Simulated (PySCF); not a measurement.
Compounds:

A. `C(#N)c1cccc(F)p1`
B. 2-fluoropropene
C. `F[C@H]1[C@H]([C@@H](C)C#N)O1`

Spectrum 1. ¹H NMR (500 MHz, computed): δ 4.75 (dd, J = 16.2, 3.7 Hz, 1H), 4.41 (ddq, J = 43.3, 3.7, 1.2 Hz, 1H), 2.00 (dd, J = 14.5, 1.2 Hz, 3H). ¹³C{¹H} NMR (computed): δ 175.0 (C, d, J = 325.4 Hz), 95.5 (CH2, d, J = 21.1 Hz), 21.0 (CH3, d, J = 26.8 Hz).

Spectrum 2. ¹H NMR (500 MHz, computed): δ 5.07 (m, 1H), 3.03 (m, 1H), 1.79 (m, 1H), 1.43 (d, 3H). ¹³C{¹H} NMR (computed): δ 124.8 (C), 90.1 (CH), 57.9 (CH), 28.8 (CH), 17.9 (CH3).

Spectrum 3. ¹H NMR (500 MHz, computed): δ 8.22 (m, 1H), 7.96 (m, 1H), 7.90 (m, 1H). ¹³C{¹H} NMR (computed): δ 211.5 (C), 149.1 (C), 143.2 (CH), 138.4 (CH), 129.3 (CH), 124.6 (C).

PySCF 2.14 calculation with NMR shieldings at PBE0/pcSseg-1/GIAO, GFN2-xTB structure and spin–spin couplings from B3LYP/pcJ-1; no solvent model, fast rotation and ring inversion assumed for equivalent nuclei, one computed conformer, non-relativistic.

References, each an isolated molecule treated in the same way: ¹H (σref 31.72) and ¹³C (σref 186.93) vs TMS. Multiplet labels drop J under 1 Hz and among equivalent protons, and merge close values. Unscaled 3J(H,H) run several per cent high. Splittings of carbon signals by F and P are missing where no couplings were computed. Where no couplings were computed, multiplicities follow the n + 1 count of equivalent neighbours, and m marks all less simple cases (inequivalent or close neighbours, rings, F or P nearby). One-bond C–F couplings are unscaled and too large by tens of Hz. Shifts are as computed. Against solution values, carbons near 30 ppm lie about +3 ppm off and those near 130 ppm about +5 ppm (rms about the fit 2.1 ppm; single classes can miss by 10 ppm). Of 1328 compounds with measured shifts, 309 miss one by over three times the rms of a fit or turn the order of signals round; such compounds aren't used in these exercises. Signals without a measured value on file couldn't be tested in this way; 1H shifts scatter by 0.2 ppm about their fit, and single ones miss by 0.5 ppm.

Match each spectrum to its structure.

## Answers

1–B, 2–C, 3–A.

- Spectrum 1 (B): 3 ¹³C signals; δC 21.0 is an allylic methyl carbon; δH 4.75 is the hydrogen on a terminal =CH2 carbon.
- Spectrum 2 (C): 5 ¹³C signals; δC 124.8 is a nitrile carbon; δC 90.1 is an epoxide ring carbon.
- Spectrum 3 (A): 6 ¹³C signals; δC 138.4 is an aromatic CH; δC 129.3 is an aromatic CH.

Wall times: B3LYP/pcJ-1 indirect spin-spin coupling (9 atoms), 20 s; PBE0/pcSseg-1 NMR shielding (3 runs, 9 to 14 atoms), 7.9 to 36 s each. They ran on one thread of Arm Neoverse V2 (where recorded). This isn't a like-for-like benchmark. Some hosts were shared, so the times are rough.
